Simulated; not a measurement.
`C[Si]C(C)C` + HCl → `CC(C)[Si]Cl` + CH₄ at 700 K and 1 bar (ligand exchange at the Si–C bond).

Computed with an electronic-structure code on PBE0-D4/def2-TZVP structures; ΔE is electronic, products minus reactants. CCSD(T)/CBS is the MP2 limit (def2-TZVPP, def2-QZVPP) plus CCSD(T) − MP2 in def2-TZVPP, frozen cores. This one scheme is used for every species. One conformer a species, not always the lowest.

```
      species  CCSD(T)/CBS energy (Eh)  H − E (kJ/mol)  S (J/(mol·K))
 `C[Si]C(C)C`               -447.26089           431.5          505.6
          HCl               -460.38127            38.4          211.8
`CC(C)[Si]Cl`               -867.23764           329.0          480.2
          CH₄                -40.46206           145.9          224.0
```

H − E and S are ideal-gas, rigid-rotor, harmonic terms from PBE0-D4/def2-TZVP, for one conformer and one mirror image of each species. 1 Eh = 2625.50 kJ/mol, R = 8.31446 J/(mol·K).

Problem. By hand: ΔE, ΔH, ΔS and ΔG.

Solution. ΔE = (-867.23764) + (-40.46206) − (-447.26089) − (-460.38127) = -0.05754 Eh = -151.1 kJ/mol. Δ(H − E) = 329.0 + 145.9 − 431.5 − 38.4 = 5.0, so ΔH = -146.1 kJ/mol. ΔS = 480.2 + 224.0 − 505.6 − 211.8 = -13.2 J/(mol·K). ΔG = -146.1 − 700 × (-13.2)/1000 = -136.9 kJ/mol.

Problem. By hand: the equilibrium constant, and the temperature at which ΔG would vanish if ΔH and ΔS stayed fixed.

Solution. log₁₀ K = −ΔG/(RT ln 10) = 10.2. ΔG = 0 at ΔH/ΔS = 11068 K, far beyond where these terms or the molecules hold.

The number of gas molecules stays the same, so ΔS is small and ΔH decides. A doubt of 5 kJ/mol in ΔE shifts log₁₀ K by 0.4 here. Other conformers and mirror images would add mixing entropy, several J/(mol·K) or more a flexible species. Modes under 60 cm⁻¹, often nearly free rotors, make the harmonic entropy too high. These are equilibria of isolated gas molecules and say nothing of rates. Largest T1 diagnostic: 0.011 (customary marks: 0.02 for closed shells, 0.045 for open ones).

Wall-clock times of runs on species here (2 to 15 atoms): PBE0-D4/def2-TZVPP single point (4 runs), 0.2 to 4.1 s each on 2 to 4 threads; CCSD(T)/def2-QZVPP single point (2 runs), 0.95 to 4.8 s each on 2 threads; PBE0-D4/def2-TZVP relaxation (4 runs), 0.65 to 81 s each on 2 to 4 threads; MP2/def2-QZVPP single point (2 runs), 36 to 44 s each on 4 threads; PBE0-D4/def2-TZVP vibrational analysis (4 runs), 1.5 s to 4.3 min each on 2 to 4 threads; CCSD(T)/def2-TZVPP single point (4 runs), 0.25 s to 18 min each on 2 to 4 threads. The processor was Arm Neoverse V1 (where recorded). Some hosts were shared with other jobs. The program was a development build.
